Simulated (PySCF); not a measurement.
Mapped SMILES: `[CH3:1][c:2]1[o:3][c:4]([C:5]([F:6])([F:7])[F:8])[p:9][c:10]1[CH:11]=[O:12]`. Hydrogens are named by the atom that carries them.

- shieldings: GIAO PBE0/pcSseg-1
- geometry from GFN2-xTB
- program: PySCF
- one computed conformer, non-relativistic Hamiltonian, one averaged value for each set of equivalent atoms, no solvent

δ = σ(ref) − σ, references computed at the same level: 13C (186.93 ppm) vs TMS.

Task: Do the 13C shifts follow the atomic charges (in e)? Tabulate both.

Result: 
```csv
atoms,hybridisation,δ (ppm),σ para (ppm),Hirshfeld,IAO,Mulliken,ESP-fitted
C11,sp2,190.8,-245,+0.11,+0.25,+0.38,+0.39
C4,sp2,188.3,-266,-0.04,-0.14,-0.31,-0.04
C2,sp2,177.8,-251,+0.12,+0.26,+0.23,+0.41
C10,sp2,144.0,-234,-0.11,-0.34,-0.70,-0.20
C5,sp3,129.6,-183,+0.24,+0.80,+0.93,+0.54
C1,sp3,21.3,-82,-0.11,-0.44,-0.13,-0.58
```

Correlation coefficients of δ with charge over these carbons: Hirshfeld +0.39, IAO +0.38, Mulliken +0.08, ESP-fitted +0.68; with the paramagnetic shielding -0.98. Among the 4 sp2 carbons alone: Hirshfeld +0.67, IAO +0.69, Mulliken +0.76, ESP-fitted +0.64. With so few points, grouped by hybridisation, these coefficients are fragile. Charge is one influence among several: hybridisation and low-lying excitations act through the paramagnetic term.

Shifts are as computed. Against solution values, carbons near 30 ppm lie about +3 ppm off and those near 130 ppm about +5 ppm. Of 1211 compounds with measured shifts, 218 miss one by over three times the rms of a fit or turn the order of signals round; such compounds aren't used in these exercises.

Time and hardware: the PBE0/pcSseg-1 NMR shielding run behind this (16 atoms in its input) took 2.6 min (wall time) on one thread of Intel Xeon at 2.5 GHz, with a peak memory of 1 GiB. The host was shared with other jobs.
